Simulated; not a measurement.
Gas-phase electronic energies from the program, PBE0-D4/def2-TZVP geometries. CCSD(T)/CBS is the MP2 limit (def2-TZVPP, def2-QZVPP) plus CCSD(T) − MP2 in def2-TZVPP, frozen cores. This one scheme is used for every species. DFT in def2-TZVPP. One conformer a species, not always the lowest. Close contacts that the SMILES don't draw, and that count in the energies: S···Al 2.50 Å in `[AlH2][O]CS[SiH3]`.

`[AlH2][O]CCCl` + `[SiH3]S` → `[AlH2][O]CS[SiH3]` + `CCl`  (substitution at a C–C bond)

| level | ΔE (kJ/mol) |
| --- | --- |
| r2SCAN-D4 | -14.2 |
| PBE0-D4 | -14.1 |
| ωB97X-V | -2.1 |
| ωB97M-V | -3.7 |
| PBE | -11.6 |
| r2SCAN | -12.6 |
| CCSD/def2-TZVPP | 7.9 |
| MP2/CBS(def2) | -5.8 |

Problem. What does CCSD(T)/CBS give? (Estimate.)

Solution. The calculation gave: -2.7 kJ/mol. The listed levels differ from it by -11.5, -11.4, 0.6, -1.0, -8.9, -9.9, 10.6, -3.1 kJ/mol.

Largest T1 diagnostic among the species: 0.013.

From PBE to PBE0 (25 % exact exchange), in def2-TZVPP and without D4, ΔE moves by +4.1 kJ/mol. The D4 term adds −12.7 kJ/mol with B3LYP and −6.6 kJ/mol with PBE0; it sums over pairs of atoms, weighted by their polarisabilities, and B3LYP, whose exchange is more repulsive, gets the larger term.

B3LYP here is the variant with VWN-RPA as its local correlation; programs differ in this.

CCSD(T)/CBS has its own doubt, a few kJ/mol and more with outer-core shells, so smaller differences from it don't rank the levels.

Wall-clock times of runs on species here (5 to 12 atoms): PBE0-D4/def2-TZVPP single point (4 runs), 1.3 to 4.9 s each; wB97X-V/def2-TZVPP single point (4 runs), 3.8 to 12 s each; PBE0-D4/def2-TZVP vibrational analysis (3 runs), 16 s to 3.1 min each; CCSD(T)/def2-TZVPP single point (4 runs), 3 s to 4.1 min each. They ran on 2 to 4 threads of Arm Neoverse V1 (where recorded). Some hosts were shared, and the program was a development build.
